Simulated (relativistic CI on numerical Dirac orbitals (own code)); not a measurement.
Md²⁺: computed level list

Method of calculation: Dirac-Coulomb-Breit CI, orbitals from a KLI potential per configuration, QED by a radiative potential, valence Slater integrals scaled by 0.75 (own radial code, finite nucleus).

Configuration list (outside the closed core [Rn]): 5f13.

The lowest level is 5f13 2F°_7/2, with 100 % of that term; Hund's rules for 5f13 give 2F° with J = 7/2, in agreement.

```tsv
No.	Configuration	Term	J	E (cm⁻¹)	%	Next component (%)	Landé g
1	5f13	2F°	7/2	0.0	100		1.142
2	5f13	2F°	5/2	15783.4	100		0.856
```

Energies count from the lowest computed level; ° marks odd parity.

The mean weight of the leading LS term, summed over parents, in these 2 levels is 100 %, and that of the leading jj configuration (from the same eigenvectors) 100 %.

One configuration and one scale for all Slater integrals: terms of lower spin can come out thousands of cm⁻¹ low, and their order can be wrong.

Timing: the calculation behind this took 0.12 s on one thread (processor not recorded).
